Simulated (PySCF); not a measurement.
Zero-point energy (kcal/mol) of eight silicon and germanium compounds: PBE-D3(BJ) beside PBE0-D3(BJ), computed with PySCF for isolated molecules in the bases named; differences from unrounded values. The eight are the first of their class met in an unordered collection, after screening for sound electronic states; none was chosen by its value. Each level has its own optimised geometry.

| molecule | basis | PBE0-D3(BJ) | PBE-D3(BJ) | difference |
|---|---|---|---|---|
| H8N2OSi2, SMILES N[Si@H]([SiH2]N)O | def2-SVP | 58.57 | 56.24 | -2.33 |
| H₄OSe₂Si, SMILES [Se](O[SiH3])[SeH] | def2-SVP | 23.96 | 22.98 | -0.98 |
| FH₇N₂Si₂, SMILES N[SiH2]N[SiH2]F | def2-SVP | 50.69 | 49.06 | -1.63 |
| C2H7ClFNSi, SMILES CC[Si@](N)(F)Cl | def2-SVP | 60.90 | 59.01 | -1.89 |
| C₃H₈N₂Si, SMILES C[Si@]1(N)C=NC1 | def2-SVP | 69.76 | 67.40 | -2.36 |
| Ge(H)2(Me)(NH2) (CH₇GeN), SMILES [CH3][GeH2][NH2] | def2-SVP | 48.90 | 47.31 | -1.58 |
| C₃H₄O₂Si, SMILES C1=C[SiH2]OC1=O | def2-SVP | 40.55 | 38.93 | -1.62 |
| C₃H₁₂Si₃, SMILES [SiH3][SiH2][SiH]1CCC1 | def2-SVP | 83.80 | 81.06 | -2.74 |

PBE-D3(BJ) lies below PBE0-D3(BJ) in 8 and above it in 0 of the eight; the mean signed difference is -1.89 and the largest -2.74 kcal/mol.
